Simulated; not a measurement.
`C=[N][AlH][SiH2]Br` + `BO` → `BO[SiH2]Br` + `C=[N][AlH2]`  (cleavage of the Si–Al bond)

Computed with an electronic-structure code on PBE0-D4/def2-TZVP structures; ΔE is electronic, products minus reactants. CCSD(T)/CBS is the MP2 limit (def2-TZVPP, def2-QZVPP) plus CCSD(T) − MP2 in def2-TZVPP, frozen cores. This one scheme is used for every species. Functionals use def2-TZVPP. For Br outer-core shells are correlated without core-valence functions, which leaves a few kJ/mol of doubt a bond. Scalar relativity is left out up to krypton. One conformer a species, not always the lowest.

| level | ΔE (kcal/mol) |
| --- | --- |
| r2SCAN | -17.6 |
| PBE0 | -14.8 |
| r2SCAN0 | -18.4 |
| CAM-B3LYP | -21.0 |
| LC-ωPBE | -17.3 |
| CCSD(T)/def2-SVP | -15.9 |
| SCS-MP2/def2-QZVPP | -21.8 |
| HF/CBS(def2) | -25.7 |

Task: What does CCSD(T)/CBS give? (Estimate.)

Result: the program gave: -18.9 kcal/mol. The listed levels differ from it by 1.3, 4.1, 0.5, -2.1, 1.6, 3.0, -2.9, -6.8 kcal/mol.

Largest T1 diagnostic among the species: 0.015.

From BLYP to BHLYP (50 % exact exchange), in def2-TZVPP and without D4, ΔE moves by −4.1 kcal/mol. At CCSD(T), def2-SVP lies +3.0 kcal/mol from the extrapolated value and def2-TZVPP +0.2 kcal/mol. In def2-TZVPP, CCSD(T) changes the Hartree–Fock value by +6.3 kcal/mol (the triples alone add +0.9 kcal/mol) and MP2 changes it by +4.4 kcal/mol.

CCSD(T)/CBS has its own doubt, a few kJ/mol and more with outer-core shells, so smaller differences from it don't rank the levels.

Wall-clock times of runs on species here (5 to 10 atoms): PBE0-D4/def2-TZVPP single point (4 runs), 0.65 to 4.8 s each on 2 to 4 threads; CCSD(T)/def2-SVP single point (4 runs), 0.3 to 9 s each on 2 to 4 threads; CCSD(T)/def2-QZVPP single point, 37 s on 2 threads; PBE0-D4/def2-TZVP vibrational analysis (4 runs), 13 s to 3.6 min each on 2 to 4 threads. They ran on Arm Neoverse V1 or Arm Neoverse V2 (where recorded). Some hosts were shared, and the program was a development build.
